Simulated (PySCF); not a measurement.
A side-by-side comparison of computed properties.

First species: C7H10P2S.
SMILES: `Cc1c(cpc(C)p1)SC`

Second species: C6H12ClNO.
InChI=1S/C6H12ClNO/c1-5(7)4-6(9)8(2)3/h5H,4H2,1-3H3/t5-/m1/s1

Levels: PBE0/pcSseg-1 for dipole moment, HOMO energy, LUMO energy and HOMO–LUMO gap; GFN2-xTB for rotational constant A and rotational constant C. Geometries: GFN2-xTB. Each structure is a single optimised conformer of the isolated species, non-relativistic unless stated. Electronic properties by PySCF.

The conformers computed, where there is a choice (atom-mapped SMILES and torsion angles):
- `[CH3:1][S:2][c:3]1[cH:4][p:5][c:6]([CH3:7])[p:8][c:9]1[CH3:10]`: C1–S2–C3–C4 0°
- `[CH3:1][C@@H:2]([Cl:3])[CH2:4][C:5](=[O:6])[N:7]([CH3:8])[CH3:9]`: C1–C2–C4–C5 71°, C2–C4–C5–O6 1°, C4–C5–N7–C8 180°

(1) Which has the higher HOMO energy?

(2) Which has the higher dipole moment?

(3) Which has the higher rotational constant C?

(4) Which of the two has the higher rotational constant A, and by how much?

(5) Which has the higher LUMO energy?

(6) Which of the two has the higher HOMO–LUMO gap, and by how much?

## Answers

(1) The first: -6.42 eV against -7.14 eV, a difference of 0.72 eV.

(2) The second: 4.19 D against 1.68 D, a difference of 2.51 D.

(3) The second: 0.574 GHz against 0.434 GHz, a difference of 0.140 GHz.

(4) The second: 2.778 GHz against 1.489 GHz, a difference of 1.289 GHz.

(5) The second: 0.71 eV against -1.90 eV, a difference of 2.61 eV.

(6) The second: 7.85 eV against 4.52 eV, a difference of 3.33 eV.

On the first: The dipole matches unit charges of opposite sign 0.35 Å apart (1 e·Å = 4.8032 D).

On the second: In atomic units the dipole is 1.65 e·bohr (1 au = 2.5417 D). A dipole of 4.19 D is allowed in C1, and pure rotational transitions are dipole-allowed.

Time and hardware: of two timed runs behind this (PBE0/pcSseg-1 NMR shielding; inputs of 20 to 21 atoms), the shorter took 43 s of wall time and the longer 1.9 min, on one thread of Arm Neoverse V2 or Intel Xeon Platinum 8259CL. The hosts were shared with other jobs, which can slow a run.
